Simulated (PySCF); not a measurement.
Predicted microwave data (PBE0-D3(BJ)/def2-SVP geometry optimisation, gas phase in PySCF 2.14.0) for one isomer of C6H6F2:

* Rotational constants: A = 3976, B = 1325, C = 993.6 MHz
* Dipole components: |μa| = 0.00 D, |μb| = 2.33 D, |μc| = 0.00 D
* Inertial defect: 0.00 u·Å²
* κ: -0.78

Task: Which structure is it? (One computed conformer of each.)
A. `FC1(F)C=C[C@@H]2C[C@@H]21`
B. `[CH2:1]=[CH:2]/[C:3]([F:4])=[C:5](/[F:6])[CH:7]=[CH2:8]` with C1–C2–C3–F4 1°, C3–C5–C7–C8 180°
C. `[CH2:1]=[C:2]([F:3])/[CH:4]=[CH:5]/[CH:6]=[CH:7]/[F:8]` with C1–C2–C4–C5 179°, C4–C5–C6–C7 179°
D. `[F:1][C:2]1=[C:3]([F:4])[CH2:5][CH2:6][CH:7]=[CH:8]1` with C2–C3–C5–C6 31°, C3–C5–C6–C7 -43°, C5–C6–C7–C8 32°, F1–C2–C8–C7 169°
E. `[CH2:1]=[CH:2]/[CH:3]=[CH:4]/[CH:5]=[C:6]([F:7])[F:8]` with C1–C2–C3–C4 180°, C3–C4–C5–C6 180°
F. `[CH3:1][CH2:2][CH:3]=[C:4]1[C:5]([F:6])=[C:7]1[F:8]` with C1–C2–C3–C4 -118°

Result: B. It is C=C/C(F)=C(/F)C=C, an asymmetric top, point group C2v. The candidates at the same level (rigid rotor, commonest isotopes):

| SMILES | A (MHz) | B (MHz) | C (MHz) | μa (D) | μb (D) | μc (D) | Δ (u·Å²) | point group | rotor |
| --- | --- | --- | --- | --- | --- | --- | --- | --- | --- |
| FC1(F)C=C[C@@H]2C[C@@H]21 | 3480 | 2053 | 1796 | 2.63 | 0.33 | 0.11 | -110.04 | C1 | asymmetric top |
| C=C(F)/C=C/C=C/F | 8613 | 677.9 | 628.4 | 0.11 | 0.55 | 0.00 | -0.02 | Cs | near-prolate asymmetric top |
| FC1=C(F)CCC=C1 | 2989 | 2106 | 1274 | 2.74 | 0.47 | 0.16 | -12.44 | C1 | asymmetric top |
| C=C/C=C/C=C(F)F | 8675 | 691.3 | 640.3 | 0.55 | 0.39 | 0.00 | -0.01 | Cs | near-prolate asymmetric top |
| CCC=C1C(F)=C1F | 3339 | 1049 | 839.4 | 0.35 | 0.16 | 0.04 | -30.81 | C1 | asymmetric top |
| C=C/C(F)=C(/F)C=C | 3976 | 1325 | 993.6 | 0.00 | 2.33 | 0.00 | 0.00 | C2v | asymmetric top |

`CCC=C1C(F)=C1F` has B 21 % too low; `FC1=C(F)CCC=C1` has B 59 % too high; `C=C(F)/C=C/C=C/F` has A 117 % too high; `FC1(F)C=C[C@@H]2C[C@@H]21` has C 81 % too high; `C=C/C=C/C=C(F)F` has A 118 % too high. In the right answer the symmetry axis of this C2v structure is b, so μa and μc vanish by symmetry. No structure here is proved a minimum.

Time and hardware: 6 timed runs behind this (PBE0-D3(BJ)/def2-SVP geometry optimisation; inputs of 14 atoms) took 46 s to 3.1 min of wall time each (median 2.1 min), on one thread of AMD EPYC 9R45 or Arm Neoverse N1. The hosts were shared with other jobs.
